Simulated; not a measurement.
`CC[CH](C)[AlH2]` + `C=C(S)Cl` → `C=[C]([AlH2])S` + `CCC(C)Cl`  (formal exchange of groups at the Al–C bond)

Program: an electronic-structure code. Geometries: PBE0-D4/def2-TZVP. ΔE: electronic, gas phase. CCSD(T)/CBS is the MP2 limit (def2-TZVPP, def2-QZVPP) plus CCSD(T) − MP2 in def2-TZVPP, frozen cores. DFT in def2-TZVPP. Each species was taken in one conformer, which may not be the lowest.

(1) Is it downhill or uphill in electronic energy at CCSD(T)/CBS, and by how much? (Best estimate.)

(2) What do these levels give: r2SCAN, PBE0, HF/def2-TZVPP, SCS-MP2/def2-TZVPP, HF/CBS(def2), CCSD/CBS(def2)? (An estimate is asked.)

Largest T1 diagnostic among the species: 0.012.

## Answers

(1) Computed: Downhill: ΔE = -62.7 kJ/mol.

(2) The calculation gave: r2SCAN -58.8, PBE0 -56.4, HF/def2-TZVPP -75.6, SCS-MP2/def2-TZVPP -61.6, HF/CBS(def2) -75.7, CCSD/CBS(def2) -63.7 kJ/mol.

From PBE to PBE0 (25 % exact exchange), in def2-TZVPP and without D4, ΔE moves by −3.9 kJ/mol. In def2-TZVPP, CCSD(T) changes the Hartree–Fock value by +13.9 kJ/mol (the triples alone add +1.0 kJ/mol) and MP2 changes it by +15.1 kJ/mol.

Wall times of runs on species here (7 to 16 atoms): PBE0-D4/def2-TZVPP single point (4 runs), 2.2 to 7 s each; CCSD(T)/def2-TZVPP single point (4 runs), 38 s to 11 min each. They ran on 2 to 4 threads of Arm Neoverse V2 or Intel Xeon Platinum 8488C. The hosts were shared with other jobs. The program was a development build.
